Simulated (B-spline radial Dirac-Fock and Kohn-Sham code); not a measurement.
**Relativistic shifts of the levels of Db³⁵⁺**

System: Db³⁵⁺, configuration [Xe] 4f14 5d2 (predicted ground configuration).

Both columns are ΔSCF binding energies of the configuration average from a radial atomic solver: non-relativistic Hartree-Fock with a point nucleus, and Dirac-Fock with a finite nucleus and the Coulomb interaction alone, averaged over the two j levels with weights 2j+1.

| shell | Hartree-Fock (eV) | Dirac-Fock (eV) | shift (eV) | shift (%) |
| --- | --- | --- | --- | --- |
| 1s | 134021.1 | 163068.0 | +29046.86 | +21.67 |
| 2s | 24969.7 | 33220.6 | +8250.82 | +33.04 |
| 2p | 24269.7 | 27161.6 | +2891.82 | +11.92 |
| 3s | 7454.7 | 9635.9 | +2181.21 | +29.26 |
| 3p | 7105.0 | 7956.0 | +851.08 | +11.98 |
| 3d | 6458.8 | 6435.8 | -22.99 | -0.36 |
| 4s | 2822.4 | 3466.5 | +644.18 | +22.82 |
| 4p | 2651.5 | 2900.5 | +249.06 | +9.39 |
| 4d | 2333.2 | 2329.5 | -3.67 | -0.16 |
| 4f | 1891.8 | 1830.5 | -61.31 | -3.24 |
| 5s | 1372.4 | 1585.6 | +213.17 | +15.53 |
| 5p | 1288.0 | 1370.3 | +82.23 | +6.38 |
| 5d | 1150.5 | 1151.1 | +0.60 | +0.05 |

Relativity binds 1s, 2s, 2p, 3s, 3p, 4s, 4p, 5s, 5p, 5d more strongly, among those listed most of all 2s in relative terms, and 3d, 4d, 4f more weakly, because the contracted s and p shells screen the nucleus better.

Values without a named source are computed, but for edge energies of neutral atoms, which are taken from tables.
